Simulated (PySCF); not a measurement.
PySCF job for C₂H₉NOSi, SMILES CO[Si@H](C)N, PBE/def2-TZVP. The structure is a stationary point at PBE-D3(BJ)/def2-SVP. The structure was generated by enumeration; whether it is a known compound was not checked. The values are those of a single conformer.

```python
import numpy as np
from pyscf import gto, scf, dft, lo
from pyscf.data import radii
from pyscf.prop.polarizability import rks as pol

mol = gto.M(
    atom='''
    C     1.97909803   -0.05951785    0.67467267
    O     1.23085466   -0.07441624   -0.52337595
    Si   -0.45596819   -0.05920729   -0.52594513
    C    -1.15431556    1.55336168    0.14913197
    N    -1.07465468   -1.33541745    0.47787495
    H     1.53571480   -0.72203068    1.45373310
    H     2.05908286    0.96712353    1.10461746
    H     3.00964331   -0.41514368    0.46278676
    H    -0.75750562   -0.22519695   -1.98703813
    H    -2.25415637    1.60720533    0.01418040
    H    -0.70440958    2.41795476   -0.37914543
    H    -0.93500092    1.66547359    1.23107019
    H    -1.02230217   -2.31877410    0.20830802
    H    -1.82046088   -1.16752067    1.15377474
    ''',
    basis='def2-TZVP',
    charge=0,
    spin=0,
    max_memory=1600,
    verbose=4,
)
mf = dft.RKS(mol, xc='pbe').density_fit(auxbasis='def2-universal-jkfit')
mf.grids.level = 3
mf.conv_tol = 1e-10
mf.max_cycle = 100
mf.kernel()
mf.analyze()

# [left out here: the lines that compute and print the populations, bond orders and multipoles]
```

It prints:

```
PySCF version 2.14.0

[INPUT] verbose = 4
[INPUT] num. atoms = 14
[INPUT] num. electrons = 50
[INPUT] charge = 0
[INPUT] spin (= nelec alpha-beta = 2S) = 0
[INPUT] symmetry False subgroup None
[INPUT] Mole.unit = angstrom
[INPUT] Symbol           X                Y                Z      unit          X                Y                Z       unit  Magmom
[INPUT]  1 C      1.979098030000  -0.059517850000   0.674672670000 AA    3.739953250366  -0.112472436023   1.274946570029 Bohr   0.0
[INPUT]  2 O      1.230854660000  -0.074416240000  -0.523375950000 AA    2.325978206545  -0.140626312820  -0.989037205684 Bohr   0.0
[INPUT]  3 Si    -0.455968190000  -0.059207290000  -0.525945130000 AA   -0.861655000614  -0.111885562678  -0.993892252249 Bohr   0.0
[INPUT]  4 C     -1.154315560000   1.553361680000   0.149131970000 AA   -2.181340269724   2.935428147594   0.281818579717 Bohr   0.0
[INPUT]  5 N     -1.074654680000  -1.335417450000   0.477874950000 AA   -2.030803023682  -2.523573242465   0.903052777290 Bohr   0.0
[INPUT]  6 H      1.535714800000  -0.722030680000   1.453733100000 AA    2.902080377441  -1.364440238733   2.747157417215 Bohr   0.0
[INPUT]  7 H      2.059082860000   0.967123530000   1.104617460000 AA    3.891102673186   1.827598600323   2.087424471813 Bohr   0.0
[INPUT]  8 H      3.009643310000  -0.415143680000   0.462786760000 AA    5.687401588529  -0.784507857544   0.874540230475 Bohr   0.0
[INPUT]  9 H     -0.757505620000  -0.225196950000  -1.987038130000 AA   -1.431478159619  -0.425560559587  -3.754957864768 Bohr   0.0
[INPUT] 10 H     -2.254156370000   1.607205330000   0.014180400000 AA   -4.259738181244   3.037177899641   0.026797072337 Bohr   0.0
[INPUT] 11 H     -0.704409580000   2.417954760000  -0.379145430000 AA   -1.331141185720   4.569272277988  -0.716481024080 Bohr   0.0
[INPUT] 12 H     -0.935000920000   1.665473590000   1.231070190000 AA   -1.766895665016   3.147288952796   2.326385499216 Bohr   0.0
[...]
MO #188 energy= 4.41841680902608   occ= 0
MO #189 energy= 4.58747795926866   occ= 0
MO #190 energy= 4.67885558954605   occ= 0
MO #191 energy= 4.75010979923065   occ= 0
MO #192 energy= 4.93325170007812   occ= 0
MO #193 energy= 4.94008483588987   occ= 0
MO #194 energy= 5.09348955234864   occ= 0
MO #195 energy= 5.11107531443096   occ= 0
MO #196 energy= 5.17184541778097   occ= 0
MO #197 energy= 5.24383089116411   occ= 0
MO #198 energy= 5.27322496788804   occ= 0
MO #199 energy= 5.54449502105042   occ= 0
MO #200 energy= 5.65822294842478   occ= 0
MO #201 energy= 5.71831753066234   occ= 0
MO #202 energy= 5.85975149889432   occ= 0
MO #203 energy= 6.21041333193909   occ= 0
MO #204 energy= 6.42083409536882   occ= 0
MO #205 energy= 6.44697244530087   occ= 0
MO #206 energy= 6.50317733043809   occ= 0
MO #207 energy= 6.61251176589337   occ= 0
MO #208 energy= 6.68264266582806   occ= 0
MO #209 energy= 6.91435435675184   occ= 0
MO #210 energy= 7.00984333414227   occ= 0
MO #211 energy= 11.6644693420364   occ= 0
MO #212 energy= 21.8871126018146   occ= 0
MO #213 energy= 22.0031050257613   occ= 0
MO #214 energy= 31.4082791606519   occ= 0
MO #215 energy= 43.3812231593126   occ= 0
 ** Mulliken pop on meta-lowdin orthogonal AOs  **
 ** Mulliken pop  **
pop of  0 C 1s            1.99985
pop of  0 C 2s            1.02478
pop of  0 C 3s            0.00329
pop of  0 C 4s            0.00120
pop of  0 C 5s            0.00010
pop of  0 C 2px           1.04740
pop of  0 C 2py           1.13641
pop of  0 C 2pz           0.89517
pop of  0 C 3px           0.00253
pop of  0 C 3py           0.00285
pop of  0 C 3pz           0.00581
pop of  0 C 4px           0.00069
pop of  0 C 4py           0.00042
pop of  0 C 4pz           0.00051
pop of  0 C 3dxy          0.00160
pop of  0 C 3dyz          0.00242
pop of  0 C 3dz^2         0.00223
pop of  0 C 3dxz          0.00174
pop of  0 C 3dx2-y2       0.00161
pop of  0 C 4dxy          0.00017
pop of  0 C 4dyz          0.00006
pop of  0 C 4dz^2         0.00024
pop of  0 C 4dxz          0.00009
pop of  0 C 4dx2-y2       0.00021
pop of  0 C 4f-3          0.00040
pop of  0 C 4f-2          0.00023
pop of  0 C 4f-1          0.00013
pop of  0 C 4f+0          0.00009
pop of  0 C 4f+1          0.00052
pop of  0 C 4f+2          0.00062
pop of  0 C 4f+3          0.00009
pop of  1 O 1s            1.99993
pop of  1 O 2s            1.63182
pop of  1 O 3s            0.00353
pop of  1 O 4s            0.00090
pop of  1 O 5s            0.00012
pop of  1 O 2px           1.53915
pop of  1 O 2py           1.83967
pop of  1 O 2pz           1.54592
pop of  1 O 3px           0.00368
pop of  1 O 3py           0.00642
pop of  1 O 3pz           0.00392
pop of  1 O 4px           0.00135
pop of  1 O 4py           0.00028
pop of  1 O 4pz           0.00013
pop of  1 O 3dxy          0.00102
pop of  1 O 3dyz          0.00099
pop of  1 O 3dz^2         0.00257
pop of  1 O 3dxz          0.00201
pop of  1 O 3dx2-y2       0.00256
pop of  1 O 4dxy          0.00024
pop of  1 O 4dyz          0.00006
pop of  1 O 4dz^2         0.00021
pop of  1 O 4dxz          0.00013
pop of  1 O 4dx2-y2       0.00045
pop of  1 O 4f-3          0.00017
pop of  1 O 4f-2          0.00005
pop of  1 O 4f-1          0.00001
pop of  1 O 4f+0          0.00003
pop of  1 O 4f+1          0.00027
pop of  1 O 4f+2          0.00018
pop of  1 O 4f+3          0.00025
pop of  2 Si 1s           1.99998
pop of  2 Si 2s           1.99958
pop of  2 Si 3s           0.94964
pop of  2 Si 4s           0.00432
pop of  2 Si 5s           0.00039
pop of  2 Si 2px          1.99979
pop of  2 Si 2py          1.99980
pop of  2 Si 2pz          1.99980
pop of  2 Si 3px          0.52574
pop of  2 Si 3py          0.63398
pop of  2 Si 3pz          0.76932
pop of  2 Si 4px          0.01118
pop of  2 Si 4py          0.00752
pop of  2 Si 4pz          0.00820
pop of  2 Si 5px          0.00184
pop of  2 Si 5py          0.00141
pop of  2 Si 5pz          0.00090
pop of  2 Si 6px          0.00020
pop of  2 Si 6py          0.00019
pop of  2 Si 6pz          0.00012
pop of  2 Si 3dxy         0.01796
pop of  2 Si 3dyz         0.00783
pop of  2 Si 3dz^2        0.01269
pop of  2 Si 3dxz         0.00893
pop of  2 Si 3dx2-y2      0.00664
pop of  2 Si 4dxy         0.00233
pop of  2 Si 4dyz         0.00150
pop of  2 Si 4dz^2        0.00307
pop of  2 Si 4dxz         0.00168
pop of  2 Si 4dx2-y2      0.00294
pop of  2 Si 4f-3         0.00056
pop of  2 Si 4f-2         0.00035
pop of  2 Si 4f-1         0.00017
pop of  2 Si 4f+0         0.00112
pop of  2 Si 4f+1         0.00035
pop of  2 Si 4f+2         0.00026
pop of  2 Si 4f+3         0.00078
pop of  3 C 1s            1.99985
pop of  3 C 2s            1.09470
pop of  3 C 3s            0.00169
pop of  3 C 4s            0.00287
pop of  3 C 5s            0.00025
pop of  3 C 2px           1.14513
pop of  3 C 2py           1.21859
pop of  3 C 2pz           1.14636
pop of  3 C 3px           0.00131
pop of  3 C 3py           0.00192
pop of  3 C 3pz           0.00164
pop of  3 C 4px           0.00024
pop of  3 C 4py           0.00041
pop of  3 C 4pz           0.00032
pop of  3 C 3dxy          0.00063
pop of  3 C 3dyz          0.00063
pop of  3 C 3dz^2         0.00083
pop of  3 C 3dxz          0.00055
pop of  3 C 3dx2-y2       0.00104
pop of  3 C 4dxy          0.00027
pop of  3 C 4dyz          0.00028
pop of  3 C 4dz^2         0.00042
pop of  3 C 4dxz          0.00007
pop of  3 C 4dx2-y2       0.00039
pop of  3 C 4f-3          0.00008
pop of  3 C 4f-2          0.00004
pop of  3 C 4f-1          0.00008
pop of  3 C 4f+0          0.00084
pop of  3 C 4f+1          0.00025
pop of  3 C 4f+2          0.00013
pop of  3 C 4f+3          0.00082
pop of  4 N 1s            1.99989
pop of  4 N 2s            1.33357
pop of  4 N 3s            0.00245
pop of  4 N 4s            0.00193
pop of  4 N 5s            0.00015
pop of  4 N 2px           1.55425
pop of  4 N 2py           1.29002
pop of  4 N 2pz           1.50590
pop of  4 N 3px           0.01551
pop of  4 N 3py           0.00151
pop of  4 N 3pz           0.01384
pop of  4 N 4px           0.00079
pop of  4 N 4py           0.00068
pop of  4 N 4pz           0.00120
pop of  4 N 3dxy          0.00033
pop of  4 N 3dyz          0.00118
pop of  4 N 3dz^2         0.00031
pop of  4 N 3dxz          0.00232
pop of  4 N 3dx2-y2       0.00152
pop of  4 N 4dxy          0.00011
pop of  4 N 4dyz          0.00014
pop of  4 N 4dz^2         0.00016
pop of  4 N 4dxz          0.00028
pop of  4 N 4dx2-y2       0.00021
pop of  4 N 4f-3          0.00031
pop of  4 N 4f-2          0.00028
pop of  4 N 4f-1          0.00015
pop of  4 N 4f+0          0.00017
pop of  4 N 4f+1          0.00031
pop of  4 N 4f+2          0.00068
pop of  4 N 4f+3          0.00017
pop of  5 H 1s            0.89068
pop of  5 H 2s            0.00517
pop of  5 H 3s            0.00266
pop of  5 H 2px           0.00037
pop of  5 H 2py           0.00037
pop of  5 H 2pz           0.00042
pop of  6 H 1s            0.89533
pop of  6 H 2s            0.00389
pop of  6 H 3s            0.00245
pop of  6 H 2px           0.00013
pop of  6 H 2py           0.00069
pop of  6 H 2pz           0.00020
pop of  7 H 1s            0.87492
pop of  7 H 2s            0.00432
pop of  7 H 3s            0.00250
pop of  7 H 2px           0.00056
pop of  7 H 2py           0.00015
pop of  7 H 2pz           0.00017
pop of  8 H 1s            1.11727
pop of  8 H 2s            0.00325
pop of  8 H 3s            0.00138
pop of  8 H 2px           0.00026
pop of  8 H 2py           0.00025
pop of  8 H 2pz           0.00373
pop of  9 H 1s            0.86177
pop of  9 H 2s            0.00325
pop of  9 H 3s            0.00218
pop of  9 H 2px           0.00051
pop of  9 H 2py           0.00015
pop of  9 H 2pz           0.00007
pop of  10 H 1s           0.85750
pop of  10 H 2s           0.00356
pop of  10 H 3s           0.00227
pop of  10 H 2px          0.00012
pop of  10 H 2py          0.00039
pop of  10 H 2pz          0.00016
pop of  11 H 1s           0.86643
pop of  11 H 2s           0.00355
pop of  11 H 3s           0.00224
pop of  11 H 2px          0.00008
pop of  11 H 2py          0.00014
pop of  11 H 2pz          0.00049
pop of  12 H 1s           0.75271
pop of  12 H 2s           0.00496
pop of  12 H 3s           0.00387
pop of  12 H 2px          0.00095
pop of  12 H 2py          0.00052
pop of  12 H 2pz          0.00085
pop of  13 H 1s           0.75172
pop of  13 H 2s           0.00469
pop of  13 H 3s           0.00383
pop of  13 H 2px          0.00119
pop of  13 H 2py          0.00016
pop of  13 H 2pz          0.00107
 [note: PySCF takes these on meta-Lowdin orbitals]
 ** Mulliken atomic charges  **
charge of    0C =     -0.13349
charge of    1O =     -0.58802
charge of    2Si =      1.01695
charge of    3C =     -0.62263
charge of    4N =     -0.73034
charge of    5H =      0.10033
charge of    6H =      0.09731
charge of    7H =      0.11738
charge of    8H =     -0.12615
charge of    9H =      0.13208
charge of   10H =      0.13601
charge of   11H =      0.12707
charge of   12H =      0.23615
charge of   13H =      0.23734
Dipole moment(X, Y, Z, Debye): -1.20116, -0.38060,  1.57594
Mulliken charges [-0.1999 -0.3158  0.4572 -0.4966 -0.5888  0.1107  0.1046  0.1232 -0.0544
  0.1323  0.1395  0.1302  0.2287  0.2292] spin [0. 0. 0. 0. 0. 0. 0. 0. 0. 0. 0. 0. 0. 0.]
lowdin charges [-0.3905  0.0635  0.0413 -0.4586 -0.253   0.1036  0.1026  0.1099 -0.0348
  0.1325  0.1361  0.1315  0.157   0.1588] spin [0. 0. 0. 0. 0. 0. 0. 0. 0. 0. 0. 0. 0. 0.]
meta_lowdin charges [-0.1335 -0.588   1.017  -0.6226 -0.7303  0.1003  0.0973  0.1174 -0.1261
  0.1321  0.136   0.1271  0.2361  0.2373] spin [0. 0. 0. 0. 0. 0. 0. 0. 0. 0. 0. 0. 0. 0.]
IAO charges [-0.2128 -0.6192  1.1844 -0.7561 -0.8529  0.1268  0.1234  0.1462 -0.157
  0.1599  0.1642  0.1548  0.2686  0.2696] spin [0. 0. 0. 0. 0. 0. 0. 0. 0. 0. 0. 0. 0. 0.]
bond order C1-O2: Mayer 0.996, Wiberg (Lowdin) 1.549
bond order C1-Si3: Mayer 0.034, Wiberg (Lowdin) 0.198
bond order O2-Si3: Mayer 1.172, Wiberg (Lowdin) 1.502
bond order Si3-C4: Mayer 0.987, Wiberg (Lowdin) 1.194
bond order Si3-N5: Mayer 1.192, Wiberg (Lowdin) 1.513
bond order C1-H6: Mayer 0.957, Wiberg (Lowdin) 0.931
bond order C1-H7: Mayer 0.962, Wiberg (Lowdin) 0.940
bond order C1-H8: Mayer 0.966, Wiberg (Lowdin) 0.940
bond order Si3-H9: Mayer 0.931, Wiberg (Lowdin) 0.893
bond order C4-H10: Mayer 0.942, Wiberg (Lowdin) 0.902
bond order C4-H11: Mayer 0.948, Wiberg (Lowdin) 0.900
bond order C4-H12: Mayer 0.946, Wiberg (Lowdin) 0.902
bond order N5-H13: Mayer 0.920, Wiberg (Lowdin) 0.958
bond order N5-H14: Mayer 0.916, Wiberg (Lowdin) 0.955
dipole / D [-1.2012 -0.3806  1.5759] traceless quadrupole (Buckingham) / D A [[ 1.1644  1.8598  0.3813]
 [ 1.8598  2.7668 -0.4776]
 [ 0.3813 -0.4776 -3.9311]]
ESP charges [-0.1517 -0.3866  0.8968 -0.7351 -1.0212  0.0862  0.0821  0.103  -0.1767
  0.1674  0.1797  0.1985  0.3804  0.3772]
Isotropic polarizability 64.0252191632
Polarizability anisotropy 5.7621453019
```

Self-consistency was reached. The polarizabilities are in bohr³. The printed anisotropy is formed from the diagonal elements of the tensor alone. In this frame the off-diagonal elements are not zero (xy −0.95, xz 2.52, yz −0.27 bohr³), so the true, rotation-invariant anisotropy is larger.
